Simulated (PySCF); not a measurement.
# CrCp(GeH3)(CO)3: computed shieldings and shifts

CrCp(GeH3)(CO)3, C8H8CrGeO3, point group C1.

Geometry (Å), atoms numbered from 1 in this order:
```xyz
21

Cr   -0.3803    0.0070   -0.3070
C    -1.3508    0.7591    1.4634
C     0.0212    1.1185    1.5170
C     0.7883   -0.0783    1.5446
C    -0.1091   -1.1790    1.5003
C    -1.4308   -0.6655    1.4514
H    -2.1920    1.4499    1.4393
H     0.4215    2.1310    1.5381
H     1.8723   -0.1415    1.6298
H     0.1718   -2.2311    1.5080
H    -2.3446   -1.2563    1.4170
Ge    1.9772   -0.0021   -1.2068
H     2.7308   -1.2636   -0.7177
H     2.7469    1.2239   -0.6562
H     2.0840    0.0326   -2.7455
C    -0.1126    1.5193   -1.2901
O     0.0101    2.5070   -1.8698
C    -1.9696    0.0222   -1.1966
O    -2.9855    0.0318   -1.7332
C    -0.1255   -1.4940   -1.3117
O    -0.0101   -2.4752   -1.9039
```

GIAO calculations in PySCF 2.14.0 with density-fitted response routines on the PBE0-D3(BJ)/def2-SVP structure: isolated species, non-relativistic, equivalent atoms averaged; basis pcSseg-1 (pcSseg-2 on Cr, pcSseg-2 on Ge).

(1) Give the isotropic shieldings (ppm) with B3LYP, PBE, PBE0.

(2) And the chemical shifts, against references computed in the same way?

(3) Which part of the shielding of Ge12 depends on the functional?

## Answers

(1) 
```
             atoms                             environment   B3LYP     PBE    PBE0
              Ge12             germanium bonded to Cr, 3 H    1437    1438    1489
               Cr1                    Cr bonded to 8 C, Ge   -1059    -552   -1039
               O19                      oxygen bonded to C  -124.1  -108.3  -121.6
           O17/O21                      oxygen bonded to C  -115.9  -103.9  -113.7
               C18                  carbon bonded to Cr, O   -76.8   -57.6   -70.6
           C16/C20                  carbon bonded to Cr, O   -68.4   -50.3   -62.1
    C2/C3/C4/C5/C6             carbon bonded to 2 C, Cr, H    87.0    88.0    93.8
  H7/H8/H9/H10/H11  hydrogen on a carbon bonded to 2 C, Cr   27.02   26.71   26.85
       H13/H14/H15    hydrogen on a germanium bonded to Cr   27.33   27.00   27.17
HOMO–LUMO gap (eV)                                       –    5.37    3.56    5.87
```

(2) 
| atoms | nucleus, reference | B3LYP | PBE | PBE0 |
| --- | --- | --- | --- | --- |
| Cr1 | 53Cr, CrO4 2- | -1782 | -1811 | -1854 |
| O19 | 17O, H2O | 458.1 | 443.0 | 456.1 |
| O17/O21 | 17O, H2O | 450.0 | 438.5 | 448.2 |
| C18 | 13C, TMS | 256.0 | 237.7 | 255.0 |
| C16/C20 | 13C, TMS | 247.6 | 230.3 | 246.5 |
| C2/C3/C4/C5/C6 | 13C, TMS | 92.2 | 92.0 | 90.6 |
| H7/H8/H9/H10/H11 | 1H, TMS | 4.37 | 4.49 | 4.42 |
| H13/H14/H15 | 1H, TMS | 4.06 | 4.20 | 4.10 |

(3) Diamagnetic: B3LYP 2754, PBE 2754, PBE0 2754 ppm; paramagnetic: B3LYP -1317, PBE -1316, PBE0 -1265 ppm. The diamagnetic part, set mainly by inner electrons, hardly moves; the paramagnetic part goes with low-lying magnetically allowed excitations and carries the spread.

Relativistic effects, spin–orbit coupling among them, are left out; they matter for Ge and for the light atoms bonded to it. Unscaled 17O shifts of doubly bonded oxygen tend to come out too high, by tens of ppm or more. Experimental scales use liquid or dissolved standards, which lie at an offset from isolated H2O (liquid H2O: subtract about 36 ppm).

Run times: 3 timed runs behind this (inputs of 21 atoms) took 96 s to 2.9 min of wall time each, on 2 threads of AMD EPYC 7B13. The hosts were shared with other jobs.
